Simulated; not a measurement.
Question: Ionisation of the nobelium ion No2+, [Rn] 5f14, to [Rn] 5f13 as the strength of local exchange is varied. All-electron calculation, Dirac Kohn-Sham, Slater X-alpha exchange (alpha = 2/3 is LDA exchange), no correlation, spin-unpolarised, spherical densities, point nucleus. Program: a radial shooting solver on a logarithmic mesh with Libxc functionals.

| alpha | E(No2+) (hartree) | exchange (hartree) | IE (eV) | -e of the level emptied (eV) | <r> of it (bohr) |
|---|---|---|---|---|---|
| 0.644 | -36763.5016 | -535.4931 | 25.295 | 17.817 (5f7/2) | 1.083 |
| 0.664 | -36780.1359 | -552.3921 | 25.791 | 18.262 (5f7/2) | 1.079 |
| 0.667 | -36782.6317 | -554.9283 | 25.866 | 18.329 (5f7/2) | 1.078 |
| 0.744 | -36846.7538 | -620.1486 | 27.826 | 20.099 (5f7/2) | 1.061 |
| 0.826 | -36915.1714 | -689.8652 | 29.994 | 22.075 (5f7/2) | 1.045 |
| 0.839 | -36926.0306 | -700.9425 | 30.346 | 22.396 (5f7/2) | 1.042 |
| ? | -36918.5123 | -693.2729 | 30.102 | 22.173 (5f7/2) | 1.044 |

Which alpha was used in the last row?

Answer: alpha = 0.83. NIST Atomic Spectra Database: 25.8 +/- 0.4 eV (semi-empirical). The Delta-SCF value meets it near alpha = 0.66. Spin polarisation and multiplet splitting are left out, so open shells lie too high by an amount that depends on their filling.

Beside tabulated values, note that spin-unpolarised runs miss the spin-polarisation part of the exchange energy of open shells.

Cost: 14 timed runs behind this needed 0.23 to 0.25 s of wall time each (median 0.23 s), on one thread (processor not recorded).
